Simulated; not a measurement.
The gradient vanishes at this geometry of [Ge(OH)3]+ (point group Cs).

```xyz
7

Ge     0.1539     0.0001     0.0018
O      1.8438     0.0002     0.2816
H      2.1723    -0.0002     1.2035
O     -0.5694     1.5478    -0.2429
H     -1.5157     1.5556    -0.5006
O     -0.5693    -1.5477    -0.2428
H     -1.5156    -1.5557    -0.5005
```
Charge +1, spin multiplicity 1.

Task: Is this stationary point a minimum or a saddle point for PBE/def2-TZVP, restricted? Give the evidence from the Hessian.

Result: First-order saddle, 397i cm⁻¹. Vibrational wavenumbers (cm⁻¹): 397i, 190, 215, 222, 343, 409, 699, 760, 803, 880, 883, 951 (the lowest ones). The lowest imaginary mode moves mainly H3. Stepping along it and relaxing lowers the energy by 18.54 kJ/mol: the bonds are kept, in a shape that is trigonal planar (that point against this one: another conformation, H–O–Ge–O torsions 0/180° against 4/95/174°), and the point group is then Cs (minimum). Another start of this set ends 7.64 kJ/mol lower than the final point (trigonal planar; that end against this one: sorted bond angles differing by up to 10°; C3h).
